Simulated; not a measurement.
Results at the PBE0-D4/def2-TZVP geometry: HOMO–LUMO gap (PBE/def2-TZVPP) 7.67 eV; HOMO–LUMO gap (B3LYP/def2-TZVPP) 9.94 eV; size of the dipole moment (PBE/def2-TZVPP) 2.20 D.

Q: Which molecule gave them?
A. `FC1(F)CO1`
B. `OC=C(F)F`
C. `OC(F)(C(F)F)C(F)F`
D. `FCOCC(F)F`

A: A. The others give `FCOCC(F)F`: 7.66, 9.70, 0.95; `OC=C(F)F`: 5.18, 6.86, 2.40; `OC(F)(C(F)F)C(F)F`: 7.72, 9.90, 0.98.

B3LYP here is the variant with VWN-RPA as its local correlation; programs differ in this.

Wall times of runs on species here: PBE0-D4/def2-TZVP vibrational analysis (2 runs), 83 to 85 s each. They ran on 2 to 5 threads of AMD EPYC 7R13 or Arm Neoverse V1, plus one NVIDIA H100 GPU for one of the runs. Shared hosts and GPUs; development build.
